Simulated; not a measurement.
Species: Am4+. Configuration: [Rn] 5f3 6d2 (not the ground configuration).

Calculated with a radial shooting solver on a logarithmic mesh with Libxc functionals: Dirac Kohn-Sham, LDA (Slater exchange, VWN5 correlation), spin-unpolarised, spherical densities, finite nucleus; open shells fill j = l - 1/2 first; Fermi nuclear charge, rms radius 5.9048 fm.

Energy parts (Ry):
| part | energy |
|---|---|
| total | -60954.7481 |
| kinetic | 75851.2789 |
| electron-nucleus | -158103.2448 |
| Hartree | 22278.8094 |
| exchange-correlation | -981.5917 |

Orbitals (lengths in bohr, moments of r in powers of bohr; r(max) is where P^2 peaks):
orbital  occ.  eigenvalue (Ry)    r(max)
1s1/2       2        -9190.420  0.007671
2s1/2       2        -1741.172   0.04626
2p1/2       2        -1683.582   0.03266
2p3/2       4        -1353.636   0.04200
3s1/2       2        -447.1841    0.1308
3p1/2       2        -420.3812    0.1207
3p3/2       4        -343.7331    0.1392
3d3/2       4        -300.7610    0.1067
3d5/2       6        -285.4802    0.1115
4s1/2       2        -119.0495    0.2904
4p1/2       2        -106.7550    0.2858
4p3/2       4        -86.41921    0.3214
4d3/2       4        -66.71604    0.3085
4d5/2       6        -63.01340    0.3186
4f5/2       6        -37.06336    0.2684
4f7/2       8        -36.07090    0.2728
5s1/2       2        -29.97169    0.5974
5p1/2       2        -25.03870    0.6119
5p3/2       4        -19.96461    0.6841
5d3/2       4        -12.65838    0.7314
5d5/2       6        -11.88852    0.7544
5f5/2       3         -3.95994    0.9107
5f7/2       0         -3.84644    0.9260
6s1/2       2         -7.26624     1.236
6p1/2       2         -5.70143     1.328
6p3/2       4         -4.71360     1.502
6d3/2       2         -2.79640     1.855
6d5/2       0         -2.69266     1.920
7s1/2       0         -2.49845     2.651
7p1/2       0         -2.04896     2.958
7p3/2       0         -1.82636     3.293

The highest occupied level is 6d3/2 at -38.047 eV. The configuration is held as typed, so some empty levels lie below it. Summed over all electrons, <r^2> = 51.00 bohr^2, which gives a Langevin (diamagnetic) susceptibility term of -40.4 x 10^-6 cm^3/mol.

The run behind this took 0.1 s of wall time on one thread (processor not recorded).
